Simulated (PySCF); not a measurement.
**Adding and removing an electron: GeAt**

PBE0; PySCF, scalar-relativistic core potentials, basis sets Ge def2-SVP, At def2-SVP with ECP60. Neutral (UKS): doublet (π ↑), Re = 2.625 Å, ωe = 217 cm⁻¹, De = 2.91 eV, HOMO -5.13 eV, LUMO -3.24 eV.

GeAt⁺ (UKS): singlet (closed shell), Re = 2.493 Å, ωe = 272 cm⁻¹. The energies at the minima are -2338.97319 hartree for GeAt and -2338.71256 for GeAt⁺.

(1) Work out the adiabatic ionisation energy, without and with harmonic zero-point energies (1 hartree = 27.2114 eV, 1 eV = 8065.5 cm⁻¹), and the change of the bond length.

Spin–orbit coupling is left out, which matters for elements this heavy, above all for dissociation energies. States were picked by a PBE0 search and need not be the measured ground states.

Answers

(1) At PBE0: 0.26063 hartree = 7.092 eV between the minima; the zero-point term (272.0 − 217.0)/2 cm⁻¹ = +0.003 eV makes it 7.096 eV. Re changes by -13.2 pm against the neutral. The electron leaves a π orbital, and the shorter bond of the ion fits an antibonding orbital, or a change in how ionic the bond is.
